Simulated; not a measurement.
Problem. Neutral bohrium, [Rn] 5f14 6d5 7s2. All-electron calculation, non-relativistic Kohn-Sham, exchange-only B88, spin-polarised, spherical densities, point nucleus. Program: a radial shooting solver on a logarithmic mesh with Libxc functionals. Every spin shell is full or empty, so the densities are truly spherical. Functionals are evaluated on that one density, not self-consistently. Rank these exchange functionals by their error against the exact value of the orbitals, and give that value: LDA, PBE, revPBE, PW91, PW86, OPTX, B86b, G96, EV93, TPSS, revTPSS, SCAN.

Solution. Exact: -553.015 hartree. From best to worst, with 100 (|E| - |E exact|)/|E exact| (equal figures are ties): SCAN -0.03, B86b -0.03, PW91 +0.03, revPBE -0.27, PBE -0.33, G96 +0.47, PW86 -0.48, TPSS -0.50, EV93 -0.58, revTPSS -0.88, OPTX +2.23, LDA -3.33.

Run time: the calculation behind this needed 0.51 s on one thread (processor not recorded).
